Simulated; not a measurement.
C3+, configuration [He] 2s1. Calculated with a radial shooting solver on a logarithmic mesh with Libxc functionals: scalar-relativistic Kohn-Sham, r2SCAN, spin-polarised, spherical densities, finite nucleus; open shells are filled with parallel spins first; meta-GGA in the generalised Kohn-Sham scheme; Fermi nuclear charge, rms radius 2.4702 fm.

Unscreened Slater integrals over Kohn-Sham orbitals (cm^-1). They are taken over the spin-up orbitals. Empty in this configuration: 2p.

integral    value
F0(2s,2s)  155400
F0(2s,1s)  216410
G0(2s,1s)   18463
F0(2s,2p)  159240
G1(2s,2p)   97682
F0(1s,1s)  772030
F0(1s,2p)  226060
G1(1s,2p)   29191
F0(2p,2p)  165090
F2(2p,2p)   78957

Timing: the run behind this took 0.09 s of wall time on one thread (processor not recorded).
